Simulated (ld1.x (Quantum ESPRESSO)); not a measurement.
# Pm (Z = 61): variants of one PAW potential

Base potential:

promethium (Pm), PAW, made with ld1.x (Quantum ESPRESSO) 7.5 (PBE, scalar-relativistic). Core [Kr] 4d10, reference 4f4 5s2 5p6 5d1 6s2 6p0. Waves: 5s (bound): rcut 1.95, rcutus 2.55 bohr; 6s (bound): rcut 1.95, rcutus 2.55 bohr; 5p (bound): rcut 2.15, rcutus 2.40 bohr; 6p (bound, empty): rcut 2.15, rcutus 2.40 bohr; 5d (bound): rcut 3.15, rcutus 4.00 bohr; 5d channel at 0.1 Ry: rcut 3.15, rcutus 4.00 bohr; 4f (bound): rcut 1.45, rcutus 1.70 bohr; 4f channel at 4.35 Ry: rcut 1.45, rcutus 1.70 bohr. Local part: all-electron potential smoothed inside 3.15 bohr (lloc = -1). Core correction: Bessel-smoothed model core inside 1.00 bohr. Augmentation charge: PSQ, radius 1.45 bohr.

Cutoffs, loose and tight: the cutoffs (Ry, on a coarse ladder) from which the occupation-weighted sum of valence levels, in a spherical-Bessel basis at the reference potential, stays within 10 and 1 mRy of its value at 400 Ry. They do not see the model core or the augmentation charge, which bear on the density cutoff. Test errors are all-electron minus pseudo excitation energies from the reference, over the configurations 4f5 5s2 5p6 5d0 6s2 6p0; 4f5 5s2 5p6 5d0 6s1 6p0; 4f5 5s2 5p6 5d0 6s0 6p0; 4f3 5s2 5p6 5d0 6s0 6p0; 4f4 5s2 5p6 5d0 6s2 6p0; 4f5 5s2 5p6 5d0.5 6s1.5 6p0; 4f6 5s2 5p6 5d0 6s0 6p0. A dash means not determined; rows that change the core or the reference have their own tests.

Cutoffs are not given where the Bessel-basis levels miss the radial ones by over 6 mRy, ghosts where they miss by over 20 mRy; a channel whose overlap is not positive is not tested.

A file whose overlap is not positive is unfit for use, and its test errors describe a broken file.

| change | outcome | cutoff, loose | cutoff, tight | bound ghosts | largest test error (meV) |
| --- | --- | --- | --- | --- | --- |
| base | generated | 45 Ry | 70 Ry | none | test run stopped at test 1 of 7 (negative rho) |
| core correction Bessel-smoothed model core inside 1.24 bohr | generated | 45 Ry | 70 Ry | none | test run stopped at test 1 of 7 (negative rho) |
| type ultrasoft; local potential all-electron potential smoothed inside 2.85 bohr (lloc = -1); augmentation built from norm-conserving waves at rcut, not smoothed further | failed: chargeps: negative rho | – | – | – | – |
| waves 5d (bound): rcut 3.08, rcutus 3.26 bohr; 5d channel at 0.1 Ry: rcut 3.08, rcutus 3.26 bohr | failed: new_paw_hamiltonian: negative rho | – | – | – | – |
| all radii but the core radius scaled by about 0.82 (s 2.10, p 1.98, d 3.30, f 1.40 bohr, rcut 1.62/1.78/2.60/1.20); local potential all-electron potential smoothed inside 2.60 bohr (lloc = -1); augmentation PSQ, radius 1.20 bohr | generated, overlap not positive | – | – | not determined (overlap not positive) | -331 |
| wave 4f channel at 4.35 Ry: rcut 1.45, rcutus 1.70 bohr becomes 4f channel at -0.03 Ry: rcut 1.45, rcutus 1.70 bohr | generated | 45 Ry | 70 Ry | none | test run stopped at test 1 of 7 (negative rho) |
| local potential all-electron potential smoothed inside 1.92 bohr (lloc = -1) | generated, overlap not positive | – | – | not determined (overlap not positive) | test run stopped at test 1 of 7 (negative rho) |
| waves 4f (bound): rcut 1.45, rcutus 2.24 bohr; 4f channel at 4.35 Ry: rcut 1.45, rcutus 2.24 bohr | generated | 25 Ry | 40 Ry | none | test run stopped at test 1 of 7 (negative rho) |
| waves 5s (bound): rcut 1.95, rcutus 2.56 bohr; 6s (bound): rcut 1.95, rcutus 2.56 bohr | generated | 45 Ry | 70 Ry | none | test run stopped at test 1 of 7 (negative rho) |
| waves 5p (bound): rcut 2.15, rcutus 3.68 bohr; 6p (bound): rcut 2.15, rcutus 3.68 bohr | failed: new_paw_hamiltonian: negative rho | – | – | – | – |
| core [Kr] 4d10 5s2, valence charge 13; reference 4f5 5p6 5d0 6s1 6p1; waves now 6s (bound): rcut 2.70, rcutus 2.85 bohr; 6s channel at 0.95 Ry: rcut 2.70, rcutus 2.85 bohr; 5p (bound): rcut 2.85, rcutus 3.65 bohr; 6p (bound): rcut 2.85, rcutus 3.65 bohr; 5d (bound): rcut 2.10, rcutus 2.90 bohr; 5d channel at 0.1 Ry: rcut 2.10, rcutus 2.90 bohr; 4f (bound): rcut 1.10, rcutus 1.35 bohr; 4f channel at 4.35 Ry: rcut 1.10, rcutus 1.35 bohr; local potential all-electron potential smoothed inside 3.55 bohr (lloc = -2); core correction a·sin(br)/r model core, default radius (ld1.x builds one for every PAW set, though the input has nlcc=.false.); augmentation PSQ, radius 0.90 bohr | failed: find_q: problem finding q | – | – | – | – |
| augmentation PSQ, inside the norm-conserving radii | generated | 45 Ry | 70 Ry | none | test run stopped at test 1 of 7 (negative rho) |

Timing: 12 timed runs behind this (4 unconverged or failed) lasted 0.21 to 3 s of wall time each (median 1.6 s), on one thread (processor not recorded).
